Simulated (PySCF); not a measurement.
C$_{4}$F$_{5}$, charge -1, singlet, at a GFN2-xTB geometry of the parent state (a state made from the parent by changing its charge); DF-HF/pcseg-1 (PySCF).

The PySCF input:
```python
from pyscf import gto, scf

mol = gto.Mole()
mol.atom = '''
    F     2.564853    0.598062   -1.460759
    C     1.420830    0.475698   -0.855755
    C     0.819680   -0.515782   -0.238937
    F     1.398897   -1.744469   -0.129173
    C    -0.497094   -0.431618    0.384888
    F    -0.941407   -1.550402    0.965212
    C    -1.261903    0.664850    0.409497
    F    -2.450535    0.758715    0.966846
    F    -0.892816    1.809328   -0.141922
'''
mol.basis = 'pcseg-1'
mol.charge = -1
mol.spin = 0
mol.verbose = 4
mol.build()

mf = scf.RHF(mol)
mf = mf.density_fit(auxbasis='def2-universal-jkfit')
mf.kernel()
```

Question: Write the output that PySCF gives for this input, abridged.

Answer: 
```
PySCF version 2.14.0

[INPUT] verbose = 4
[INPUT] num. atoms = 9
[INPUT] num. electrons = 70
[INPUT] charge = -1
[INPUT] spin (= nelec alpha-beta = 2S) = 0
[INPUT] symmetry False subgroup None
[INPUT] Mole.unit = angstrom
[INPUT] Symbol           X                Y                Z      unit          X                Y                Z       unit  Magmom
[INPUT]  1 F      2.564853000000   0.598062000000  -1.460759000000 AA    4.846869719769   1.130173385510  -2.760434443994 Bohr   0.0
[INPUT]  2 C      1.420830000000   0.475698000000  -0.855755000000 AA    2.684979569566   0.898938938003  -1.617142579727 Bohr   0.0
[INPUT]  3 C      0.819680000000  -0.515782000000  -0.238937000000 AA    1.548970709783  -0.974686719980  -0.451525491025 Bohr   0.0
[INPUT]  4 F      1.398897000000  -1.744469000000  -0.129173000000 AA    2.643532206476  -3.296568642794  -0.244101592688 Bohr   0.0
[INPUT]  5 C     -0.497094000000  -0.431618000000   0.384888000000 AA   -0.939371518165  -0.815639810433   0.727332908632 Bohr   0.0
[INPUT]  6 F     -0.941407000000  -1.550402000000   0.965212000000 AA   -1.779001401748  -2.929835162978   1.823986332144 Bohr   0.0
[INPUT]  7 C     -1.261903000000   0.664850000000   0.409497000000 AA   -2.384651065767   1.256384413917   0.773837178831 Bohr   0.0
[INPUT]  8 F     -2.450535000000   0.758715000000   0.966846000000 AA   -4.630840008661   1.433763556599   1.827074144631 Bohr   0.0
[INPUT]  9 F     -0.892816000000   1.809328000000  -0.141922000000 AA   -1.687177719630   3.419134389507  -0.268193711051 Bohr   0.0

nuclear repulsion = 446.404457339588
number of shells = 27
number of NR pGTOs = 225
number of NR cGTOs = 126
basis = pcseg-1
ecp = {}

******** <class 'pyscf.df.df_jk.DFRHF'> ********
method = DFRHF
initial guess = minao
damping factor = 0
level_shift factor = 0
DIIS = <class 'pyscf.scf.diis.CDIIS'>
diis_start_cycle = 1
diis_space = 8
diis_damp = 0
SCF conv_tol = 1e-09
SCF conv_tol_grad = None
SCF max_cycles = 50
direct_scf = False
Set gradient conv threshold to 3.16228e-05
Initial guess from minao.
******** <class 'pyscf.df.df.DF'> ********
auxbasis = def2-universal-jkfit
init E= -650.127735249233
  HOMO = -0.132557548738069  LUMO = 0.0935424568278051  gap/eV = 6.15249
cycle= 1 E= -648.073688951713  delta_E= 2.05  |g|= 0.977  |ddm|= 3.68
  HOMO = -0.0615091556108531  LUMO = 0.210195222772876  gap/eV = 7.39345
cycle= 2 E= -648.227669582103  delta_E= -0.154  |g|= 0.608  |ddm|= 1.17
  HOMO = -0.0927073488002028  LUMO = 0.309603385780543  gap/eV = 10.94743
cycle= 3 E= -648.296655021318  delta_E= -0.069  |g|= 0.093  |ddm|= 0.517
  HOMO = -0.0988301530963778  LUMO = 0.322254289951855  gap/eV = 11.45829
cycle= 4 E= -648.300615486956  delta_E= -0.00396  |g|= 0.0324  |ddm|= 0.194
  HOMO = -0.101983282506342  LUMO = 0.320688087693574  gap/eV = 11.50147
cycle= 5 E= -648.301319199017  delta_E= -0.000704  |g|= 0.0138  |ddm|= 0.0904
  HOMO = -0.104744227695556  LUMO = 0.321428447956871  gap/eV = 11.59675
cycle= 6 E= -648.301480227669  delta_E= -0.000161  |g|= 0.00539  |ddm|= 0.0446
  HOMO = -0.105258375717128  LUMO = 0.322352599414476  gap/eV = 11.63589
cycle= 7 E= -648.301510237362  delta_E= -3e-05  |g|= 0.00204  |ddm|= 0.0201
  HOMO = -0.10559065783959  LUMO = 0.32234176613095  gap/eV = 11.64463
cycle= 8 E= -648.301513121348  delta_E= -2.88e-06  |g|= 0.000711  |ddm|= 0.00537
  HOMO = -0.1058440874463  LUMO = 0.322339177019953  gap/eV = 11.65146
cycle= 9 E= -648.301513491177  delta_E= -3.7e-07  |g|= 0.000196  |ddm|= 0.00272
  HOMO = -0.105809819436852  LUMO = 0.322338491325745  gap/eV = 11.65051
cycle= 10 E= -648.301513513823  delta_E= -2.26e-08  |g|= 5.74e-05  |ddm|= 0.0008
  HOMO = -0.105825332665479  LUMO = 0.322330934918269  gap/eV = 11.65073
cycle= 11 E= -648.301513516031  delta_E= -2.21e-09  |g|= 1.92e-05  |ddm|= 0.000252
  HOMO = -0.105828269456556  LUMO = 0.32233063447349  gap/eV = 11.65080
cycle= 12 E= -648.301513516219  delta_E= -1.88e-10  |g|= 6.91e-06  |ddm|= 6.7e-05
  HOMO = -0.105826119010703  LUMO = 0.322330835253214  gap/eV = 11.65074
Extra cycle  E= -648.301513516238  delta_E= -1.91e-11  |g|= 3.43e-06  |ddm|= 1.34e-05
converged SCF energy = -648.301513516238
```
